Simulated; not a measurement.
Reaction (isomerisation): `[CH3][SnH]([CH3])[SiH3]` → `CC[SiH2][SnH3]`

Program: an electronic-structure code. Geometries: PBE0-D4/def2-TZVP. ΔE: electronic, gas phase. CCSD(T)/CBS is the MP2 limit (def2-TZVPP, def2-QZVPP) plus CCSD(T) − MP2 in def2-TZVPP, frozen cores. Functionals use def2-TZVPP. B3LYP here is the variant with VWN-RPA as its local correlation; programs differ in this. def2 core potentials past Kr. For Sn outer-core shells are correlated without core-valence functions, which leaves a few kJ/mol of doubt a bond. Each species was taken in one conformer, which may not be the lowest.

| level | ΔE (kcal/mol) | difference from CCSD(T)/CBS |
| --- | --- | --- |
| PBE-D4 | 3.9 | -2.8 |
| r2SCAN-D4 | 4.1 | -2.6 |
| PBE0-D4 | 3.3 | -3.4 |
| B3LYP-D4 | 4.2 | -2.5 |
| ωB97X-V | 3.6 | -3.1 |
| ωB97M-V | 3.7 | -3.0 |
| B2PLYP | 5.5 | -1.2 |
| PBE | 4.3 | -2.4 |
| r2SCAN | 4.2 | -2.5 |
| PBE0 | 3.7 | -3.0 |
| B3LYP | 4.9 | -1.8 |
| HF/def2-TZVPP | 3.2 | -3.5 |
| MP2/def2-TZVPP | 7.0 | 0.3 |
| SCS-MP2/def2-TZVPP | 6.3 | -0.4 |
| CCSD/def2-TZVPP | 5.1 | -1.6 |
| CCSD(T)/def2-TZVPP | 5.5 | -1.2 |
| HF/def2-QZVPP | 3.3 | -3.4 |
| MP2/def2-QZVPP | 7.7 | 1.0 |
| SCS-MP2/def2-QZVPP | 6.9 | 0.2 |
| HF/CBS(def2) | 3.3 | -3.4 |
| MP2/CBS(def2) | 8.1 | 1.4 |
| CCSD/CBS(def2) | 6.2 | -0.5 |
| CCSD(T)/CBS | 6.7 | 0 |

Largest T1 diagnostic among the species: 0.012.

In def2-TZVPP, CCSD(T) changes the Hartree–Fock value by +2.2 kcal/mol (the triples alone add +0.4 kcal/mol) and MP2 changes it by +3.7 kcal/mol.

CCSD(T)/CBS has its own doubt, a few kJ/mol and more with outer-core shells, so smaller differences from it don't rank the levels.

Wall-clock times of runs on species here (14 atoms): PBE0-D4/def2-TZVPP single point (2 runs), 1.6 to 1.8 s each; r2SCAN-D4/def2-TZVPP single point (2 runs), 2.1 to 2.2 s each; wB97M-V/def2-TZVPP single point (2 runs), 2.9 to 3 s each; PBE0-D4/def2-TZVP relaxation (2 runs), 9.6 to 16 s each. They ran on one NVIDIA H100 GPU, with 2 threads of AMD EPYC 7R13. The hosts and some GPUs were shared with other jobs. The program was a development build.
